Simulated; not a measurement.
Consider the substitution at a C–Ge bond: `C[CH2][Ge][CH2]C` + `CCC(C)C(=O)O` → `CCOC(=O)C(C)CC` + `C[CH2][GeH]`.

Isolated molecules relaxed with PBE0-D4/def2-TZVP; ΔE leaves out vibrations. CBS: MP2 limit from def2 TZ/QZ plus the TZ coupled-cluster correction, frozen cores. DFT in def2-TZVPP. B3LYP here is the variant with VWN-RPA as its local correlation; programs differ in this. For Ge outer-core shells are correlated without core-valence functions, which leaves a few kJ/mol of doubt a bond. Scalar relativity is left out up to krypton. One conformer a species, not always the lowest.

`C[CH2][Ge][CH2]C`:

Cartesian coordinates in Å:
```
C -0.884 1.440 1.006
C -1.351 0.746 -0.276
Ge 0.143 0.900 -1.600
C 1.367 -0.504 -0.858
C 0.815 -1.678 -0.066
H -0.564 2.472 0.821
H -1.682 1.488 1.753
H -0.040 0.918 1.466
H -2.238 1.246 -0.671
H -1.616 -0.295 -0.072
H 1.989 -0.847 -1.693
H 2.057 0.092 -0.237
H 0.127 -2.280 -0.667
H 1.611 -2.348 0.277
H 0.266 -1.350 0.819
```

`CCC(C)C(=O)O`:

```xyz
17

C     1.295   -1.236    1.042
C     0.848   -0.638   -0.281
C     0.045    0.653   -0.128
C    -0.346    1.236   -1.482
C    -1.184    0.444    0.719
O    -1.460    1.057    1.715
O    -1.985   -0.523    0.231
H     1.900   -0.528    1.613
H     1.892   -2.136    0.883
H     0.440   -1.515    1.664
H     1.722   -0.411   -0.900
H     0.250   -1.363   -0.840
H     0.643    1.385    0.422
H     0.551    1.451   -2.066
H    -0.908    2.166   -1.371
H    -0.960    0.531   -2.046
H    -2.745   -0.573    0.826
```

`CCOC(=O)C(C)CC`:

Z-matrix (Å, degrees):
```
C
C 1 1.505
H 1 1.092 2 111.0
H 1 1.092 2 109.8 3 -119.7
H 1 1.092 2 111.0 3 120.6
O 2 1.431 1 107.8 3 -60.3
H 2 1.093 1 112.0 3 59.4
H 2 1.093 1 112.0 3 180.0
C 6 1.340 2 115.9 1 179.5
O 9 1.202 6 123.2 2 -0.1
C 9 1.510 6 111.7 2 179.2
C 11 1.526 9 110.0 6 -69.1
C 11 1.527 9 111.8 6 55.6
H 11 1.094 9 104.8 6 173.7
H 12 1.092 11 111.5 9 -56.2
H 12 1.092 11 110.8 9 64.5
H 12 1.092 11 110.0 9 -175.9
C 13 1.518 11 113.5 9 57.5
H 13 1.094 11 108.8 9 -65.5
H 13 1.095 11 107.7 9 179.4
H 18 1.093 13 111.4 11 -62.0
H 18 1.093 13 111.3 11 57.9
H 18 1.092 13 111.1 11 178.1
```

`C[CH2][GeH]`:

```xyz
9

C    -0.180    0.887    0.322
C    -0.431   -0.590    0.060
Ge    0.650   -1.510   -1.339
H    -0.785    1.264    1.152
H    -0.424    1.496   -0.553
H     0.870    1.071    0.560
H    -1.491   -0.794   -0.119
H    -0.171   -1.184    0.955
H     1.961   -0.639   -1.038
```

```tsv
level	ΔE (kcal/mol)
LDA (SPW92)	12.2
B3LYP	10.2
```

**Question.** What does CCSD(T)/CBS give? (An estimate is asked.)

**Answer.** Computed: +13.5 kcal/mol. The listed levels differ from it by -1.3, -3.3 kcal/mol.

Largest T1 diagnostic among the species: 0.013.

Leaving LDA and LC-ωPBE aside and taking each functional with its dispersion term where it has one, the values, not all of them listed here, spread over 3.2 kcal/mol, from B97M-V to PBE-QIDH. The D4 term adds +1.2 kcal/mol with B3LYP and +0.5 kcal/mol with PBE0; it sums over pairs of atoms, weighted by their polarisabilities, and B3LYP, whose exchange is more repulsive, gets the larger term. At CCSD(T), def2-SVP lies −5.5 kcal/mol from the extrapolated value and def2-TZVPP −0.8 kcal/mol.

CCSD(T)/CBS has its own doubt, a few kJ/mol and more with outer-core shells, so smaller differences from it don't rank the levels.

Wall times of runs on species here (9 to 23 atoms): PBE0-D4/def2-TZVPP single point (4 runs), 0.75 to 20 s each on 2 to 5 threads, plus one NVIDIA H100 GPU for 3 of the runs; B97M-V/def2-TZVPP single point (4 runs), 1.9 to 20 s each on 2 to 5 threads, plus one NVIDIA H100 GPU for 3 of the runs; LC-wPBE/def2-TZVPP single point (4 runs), 0.8 to 20 s each on 2 to 5 threads, plus one NVIDIA H100 GPU for 3 of the runs; CCSD(T)/def2-TZVPP single point (4 runs), 14 to 51 s each on 2 to 5 threads, plus one NVIDIA H100 GPU for 3 of the runs; PBE0-D4/def2-TZVP relaxation (4 runs), 7 to 69 s each on 2 to 5 threads, plus one NVIDIA H100 GPU for 3 of the runs; PBE0-D4/def2-TZVP vibrational analysis (2 runs), 28 s to 3.3 min each on 2 to 4 threads, plus one NVIDIA H100 GPU for one of the runs. They ran on AMD EPYC 7R13 or AMD EPYC 9R45. The hosts and some GPUs were shared, and the program was a development build.
